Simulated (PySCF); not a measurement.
Compound: ZrCp2Cl2, C10H10Cl2Zr (singlet state).
Bonds: Zr1–C2, Zr1–C3, Zr1–C4, Zr1–C5, Zr1–C6, Zr1–C12, Zr1–C13, Zr1–C14, Zr1–C15, Zr1–C16, Zr1–Cl22, Zr1–Cl23, C2–C3, C2–C6, C3–C4, C4–C5, C5–C6, C12–C13, C12–C16, C13–C14, C14–C15, C15–C16. Hydrogens: H7 on C2; H8 on C3; H9 on C4; H10 on C5; H11 on C6; H17 on C12; H18 on C13; H19 on C14; H20 on C15; H21 on C16.

Method: PySCF, PBE0-D3(BJ)/def2-SVP geometry optimisation, gas phase, def2 core potentials past Kr; density fitting, grid level 1; the optimiser is geomeTRIC in internal coordinates, started from a GFN2-xTB structure with every atom displaced at random (about 0.03 Å).

The end geometry, which sets the zero of energy:
```
atom  x, y, z in Å
Zr1     0.6810   -0.0345   -0.0011
C2     -1.3368    0.2296    1.4704
C3     -0.4123    1.2163    1.8785
C4      0.7017    0.5562    2.4630
C5      0.4722   -0.8304    2.3965
C6     -0.7783   -1.0409    1.7587
H7     -2.3079    0.4124    1.0140
H8     -0.5303    2.2941    1.7714
H9      1.5946    1.0416    2.8518
H10     1.1573   -1.6087    2.7253
H11    -1.2381   -2.0081    1.5571
C12    -1.2051   -0.6098   -1.5344
C13    -0.0575   -1.1840   -2.1211
C14     0.8047   -0.1335   -2.5214
C15     0.1736    1.0926   -2.2101
C16    -1.0589    0.8059   -1.5832
H17    -2.0600   -1.1542   -1.1355
H18     0.1519   -2.2479   -2.2135
H19     1.7914   -0.2507   -2.9665
H20     0.5899    2.0838   -2.3780
H21    -1.7817    1.5412   -1.2319
Cl22    2.3129    1.7415   -0.0075
Cl23    2.1932   -1.9228   -0.0041
```

Task: These geometries come from the run, each turned onto the end geometry. Order them by energy, lowest first.
A.
```
atom  x, y, z in Å
Zr1     0.6970   -0.0539   -0.0003
C2     -1.3368    0.2298    1.4585
C3     -0.4140    1.2159    1.8663
C4      0.6950    0.5563    2.4633
C5      0.4600   -0.8308    2.4029
C6     -0.7849   -1.0401    1.7560
H7     -2.3023    0.4117    0.9911
H8     -0.5285    2.2927    1.7474
H9      1.5914    1.0380    2.8471
H10     1.1417   -1.6096    2.7386
H11    -1.2453   -2.0075    1.5556
C12    -1.2059   -0.6096   -1.5242
C13    -0.0660   -1.1826   -2.1233
C14     0.7941   -0.1324   -2.5280
C15     0.1714    1.0920   -2.2029
C16    -1.0575    0.8071   -1.5687
H17    -2.0552   -1.1567   -1.1173
H18     0.1398   -2.2469   -2.2235
H19     1.7789   -0.2494   -2.9776
H20     0.5950    2.0807   -2.3672
H21    -1.7697    1.5454   -1.2032
Cl22    2.3150    1.7377   -0.0086
Cl23    2.2440   -1.8983   -0.0037
```
B.
```
atom  x, y, z in Å
Zr1     0.7045   -0.0622    0.0018
C2     -1.3417    0.2301    1.4512
C3     -0.4115    1.2142    1.8556
C4      0.6902    0.5535    2.4572
C5      0.4575   -0.8305    2.3975
C6     -0.7909   -1.0418    1.7496
H7     -2.3045    0.4087    0.9767
H8     -0.5154    2.2911    1.7292
H9      1.5787    1.0407    2.8558
H10     1.1362   -1.6120    2.7321
H11    -1.2531   -2.0085    1.5502
C12    -1.2087   -0.6049   -1.5114
C13    -0.0661   -1.1821   -2.1150
C14     0.7884   -0.1320   -2.5261
C15     0.1682    1.0962   -2.1945
C16    -1.0556    0.8070   -1.5540
H17    -2.0620   -1.1472   -1.1073
H18     0.1505   -2.2450   -2.2064
H19     1.7707   -0.2537   -2.9806
H20     0.5939    2.0834   -2.3588
H21    -1.7714    1.5449   -1.1935
Cl22    2.3213    1.7285   -0.0202
Cl23    2.2780   -1.8888   -0.0108
```
C.
```
atom  x, y, z in Å
Zr1     0.7453   -0.0849    0.0109
C2     -1.3404    0.2305    1.4719
C3     -0.4246    1.2098    1.8567
C4      0.7296    0.5305    2.3992
C5      0.4667   -0.8591    2.3697
C6     -0.7855   -1.0412    1.7480
H7     -2.3441    0.4352    1.0966
H8     -0.4778    2.2977    1.8416
H9      1.5200    1.0434    2.9423
H10     1.1049   -1.6165    2.8218
H11    -1.2835   -2.0040    1.6478
C12    -1.2025   -0.6082   -1.5123
C13    -0.0770   -1.1749   -2.1187
C14     0.8143   -0.1291   -2.4968
C15     0.1862    1.0948   -2.2132
C16    -1.0450    0.8238   -1.5736
H17    -2.1140   -1.1285   -1.2122
H18     0.1501   -2.2338   -2.2325
H19     1.7721   -0.2656   -2.9862
H20     0.5162    2.1065   -2.4411
H21    -1.8490    1.5220   -1.3522
Cl22    2.4084    1.6883   -0.0383
Cl23    2.3871   -1.8473   -0.0511
```
D.
```
atom  x, y, z in Å
Zr1     0.7318   -0.0781    0.0079
C2     -1.3468    0.2315    1.4588
C3     -0.4098    1.2030    1.8539
C4      0.7099    0.5408    2.4111
C5      0.4612   -0.8430    2.3756
C6     -0.7935   -1.0458    1.7418
H7     -2.3386    0.4290    1.0424
H8     -0.4742    2.2882    1.8020
H9      1.5367    1.0519    2.9082
H10     1.1155   -1.6071    2.7872
H11    -1.2779   -2.0107    1.6037
C12    -1.2041   -0.6017   -1.5060
C13    -0.0689   -1.1806   -2.1129
C14     0.8062   -0.1323   -2.5063
C15     0.1767    1.0984   -2.2030
C16    -1.0478    0.8154   -1.5566
H17    -2.0977   -1.1272   -1.1677
H18     0.1587   -2.2403   -2.2144
H19     1.7722   -0.2651   -2.9838
H20     0.5397    2.1018   -2.4065
H21    -1.8254    1.5275   -1.2818
Cl22    2.3760    1.7000   -0.0334
Cl23    2.3575   -1.8661   -0.0421
```
E.
```
atom  x, y, z in Å
Zr1     0.6913   -0.0467   -0.0018
C2     -1.3353    0.2301    1.4614
C3     -0.4138    1.2164    1.8715
C4      0.6980    0.5570    2.4630
C5      0.4639   -0.8305    2.4019
C6     -0.7814   -1.0404    1.7572
H7     -2.3044    0.4150    1.0018
H8     -0.5325    2.2939    1.7618
H9      1.5958    1.0380    2.8450
H10     1.1473   -1.6064    2.7406
H11    -1.2417   -2.0081    1.5586
C12    -1.2043   -0.6108   -1.5302
C13    -0.0632   -1.1839   -2.1254
C14     0.8001   -0.1336   -2.5259
C15     0.1736    1.0911   -2.2066
C16    -1.0572    0.8061   -1.5756
H17    -2.0544   -1.1585   -1.1252
H18     0.1380   -2.2485   -2.2294
H19     1.7855   -0.2486   -2.9742
H20     0.5915    2.0820   -2.3724
H21    -1.7718    1.5425   -1.2111
Cl22    2.3115    1.7428   -0.0047
Cl23    2.2209   -1.9092   -0.0022
```

Result: E (0.004 eV), A (0.008 eV), B (0.018 eV), D (0.141 eV), C (0.312 eV).

In the order of the answer:

```
step  E above end (eV)  largest force (eV/Å)  rms force component (eV/Å)  rms distance from end (Å)  rms bond change (Å)  bond most changed (Å)
   7             0.004                  0.19                       0.038                      0.013                0.003        Zr1–Cl23 -0.009
   6             0.008                  0.29                       0.047                      0.019                0.004        Zr1–Cl23 -0.012
   4             0.018                  0.30                       0.069                      0.031                0.004          Zr1–C2 +0.013
   2             0.141                  0.77                       0.184                      0.061                0.016          Zr1–C4 -0.052
   1             0.312                  1.67                       0.398                      0.086                0.025          Zr1–C4 -0.068
```

What follows is the cost of the whole optimisation. Hardware: an Intel Xeon Platinum 8488C with 2 threads, shared host with 96 logical CPUs at a one-minute load of 64. Cost: 10 min wall, 23 min CPU, 1.8 GiB resident at most.
